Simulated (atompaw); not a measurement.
## Scattering properties, PAW (atompaw) potential for thallium

atompaw 4.2.0.5 input, output lines left out:

```
Tl 81
GGA-PBESOL scalarrelativistic loggrid 2001 logderivrange -8 5 326
6 6 5 4 0 0
6 1 1
0 0 0
c
c
c
c
c
v
c
c
c
v
v
c
c
v
c
2
2.20 2.05 1.90 1.25
y
0.2
n
n
y
1.5
n
custom polynom2 7 10 vanderbiltortho sinc
bessel
2.20
2.20
1.35
2.20
2.20
2.20
```

The phase is arctan(r·u′/u) with u = r·R(r), unwrapped; energies in Ry, scanned from -8 to 5 Ry. A pole is an energy at which the radial function vanishes at the test radius. The pseudo phase is shifted by a multiple of π to meet the all-electron one at the reference energy, and phase errors are pseudo minus all-electron; the curves can meet again beyond the range given. Levels narrower than the energy grid can be missing from the lists of poles.

Task: For each channel, where are the poles, and over which energies does the pseudopotential scatter like the atom?

Result:

| channel | radius (bohr) | reference energy (Ry) | poles, all-electron | poles, pseudo | unbroken range about the reference energy with phases within 0.05 rad | phase error 1 Ry above the reference energy (rad) |
| --- | --- | --- | --- | --- | --- | --- |
| s | 2.21 | -0.71 | 2.55 | 2.16, 2.67 | below 2.2 | +0.000 |
| p | 2.21 | -0.17 | -5.51, 4.94 | -5.51 | the whole range | +0.001 |
| d | 2.21 | -1.14 | -0.61 | -0.62 | the whole range | -0.000 |

Phases in the p channel:

```json
{"E (Ry)": "-8.00", "all-electron": "1.391", "pseudo": "1.391"}
{"E (Ry)": "-7.52", "all-electron": "1.382", "pseudo": "1.382"}
{"E (Ry)": "-7.04", "all-electron": "1.369", "pseudo": "1.369"}
{"E (Ry)": "-6.56", "all-electron": "1.350", "pseudo": "1.350"}
{"E (Ry)": "-6.08", "all-electron": "1.300", "pseudo": "1.300"}
{"E (Ry)": "-5.60", "all-electron": "-1.324", "pseudo": "-1.324"}
{"E (Ry)": "-5.12", "all-electron": "-1.724", "pseudo": "-1.724"}
{"E (Ry)": "-4.64", "all-electron": "-1.763", "pseudo": "-1.763"}
{"E (Ry)": "-4.16", "all-electron": "-1.787", "pseudo": "-1.787"}
{"E (Ry)": "-3.68", "all-electron": "-1.809", "pseudo": "-1.809"}
{"E (Ry)": "-3.20", "all-electron": "-1.833", "pseudo": "-1.833"}
{"E (Ry)": "-2.72", "all-electron": "-1.861", "pseudo": "-1.861"}
{"E (Ry)": "-2.24", "all-electron": "-1.896", "pseudo": "-1.896"}
{"E (Ry)": "-1.76", "all-electron": "-1.943", "pseudo": "-1.943"}
{"E (Ry)": "-1.28", "all-electron": "-2.009", "pseudo": "-2.009"}
{"E (Ry)": "-0.80", "all-electron": "-2.110", "pseudo": "-2.110"}
{"E (Ry)": "-0.32", "all-electron": "-2.282", "pseudo": "-2.282"}
{"E (Ry)": "0.16", "all-electron": "-2.612", "pseudo": "-2.612"}
{"E (Ry)": "0.64", "all-electron": "-3.217", "pseudo": "-3.216"}
{"E (Ry)": "1.12", "all-electron": "-3.848", "pseudo": "-3.847"}
{"E (Ry)": "1.60", "all-electron": "-4.205", "pseudo": "-4.203"}
{"E (Ry)": "2.08", "all-electron": "-4.389", "pseudo": "-4.388"}
{"E (Ry)": "2.56", "all-electron": "-4.497", "pseudo": "-4.496"}
{"E (Ry)": "3.04", "all-electron": "-4.568", "pseudo": "-4.566"}
{"E (Ry)": "3.52", "all-electron": "-4.618", "pseudo": "-4.616"}
{"E (Ry)": "4.00", "all-electron": "-4.656", "pseudo": "-4.654"}
{"E (Ry)": "4.48", "all-electron": "-4.687", "pseudo": "-4.684"}
{"E (Ry)": "4.96", "all-electron": "-4.714", "pseudo": "-4.710"}
```

Timing: the atompaw run behind this needed 9.4 s of wall time on one thread (processor not recorded).
